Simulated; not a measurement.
Trial structure: W(O)2(OH) (intended: SMILES [O]=[W](=[O])[OH]), every atom displaced at random, sigma 0.10 A.

```xyz
5

W      0.1543    -0.4406     0.4102
O      1.9297    -0.6366    -0.1372
O     -0.3282    -1.1838     1.7165
O     -0.5697     0.7137    -0.7676
H     -1.1861     1.5474    -1.2220
```
Charge 0, spin multiplicity 2.

Where does a relaxation with PBE0/def2-TZVP with def2 ECPs, unrestricted as run take it?

After 14 energy evaluations the energy has fallen by 2.14 eV and the intended bonds are there. The end point (C1): minimum.

Final geometry:
```xyz
5

W      0.2420    -0.5564     0.0978
O      1.9410    -0.7030     0.0549
O     -0.3836    -0.9119     1.6436
O     -0.5357     0.7821    -0.9704
H     -1.2637     1.3892    -0.8260
```

At the end point <S²> = 0.76. Spin–orbit coupling is left out, which matters for heavy atoms. The multiplicity was held at 2; other spin states were not compared, and one may lie lower. Bonds are judged by distance (1.2 times the sum of covalent radii, 1.32 for bridging hydrogen, 1.5 where pieces are held stiffly; atoms across a flat four-ring of two O, N, S or halogen bridges, and doubly bridged s-block atoms, are not joined).

The first relaxation and Hessian took around 3 core-minutes (rough).
